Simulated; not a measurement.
All-electron atom: Rf IV in [Rn] 5f14 7s1. Calculated with a radial shooting solver on a logarithmic mesh with Libxc functionals: scalar-relativistic Kohn-Sham, PBE, spin-unpolarised, spherical densities, point nucleus.

Unscreened Slater integrals over Kohn-Sham orbitals (eV).

\begin{tabular}{lr}
integral & value \\ \hline
F0(7s,7s) & 9.0704 \\
F0(7s,5f) & 11.435 \\
G3(7s,5f) & 0.64401 \\
F0(7s,6p) & 10.876 \\
G1(7s,6p) & 1.3557 \\
F0(7s,6s) & 11.211 \\
G0(7s,6s) & 0.51554 \\
F0(5f,5f) & 26.488 \\
F2(5f,5f) & 13.225 \\
F4(5f,5f) & 8.6822 \\
F6(5f,5f) & 6.3957 \\
F0(5f,6p) & 19.745 \\
F2(5f,6p) & 8.2956 \\
G2(5f,6p) & 4.8537 \\
G4(5f,6p) & 3.6693 \\
F0(5f,6s) & 23.286 \\
G3(5f,6s) & 6.8384 \\
F0(6p,6p) & 17.090 \\
F2(6p,6p) & 9.3730 \\
F0(6p,6s) & 18.827 \\
G1(6p,6s) & 11.275 \\
F0(6s,6s) & 21.549 \\
\end{tabular}

Time and hardware: the calculation behind this took 0.22 s of wall time on one thread (processor not recorded).
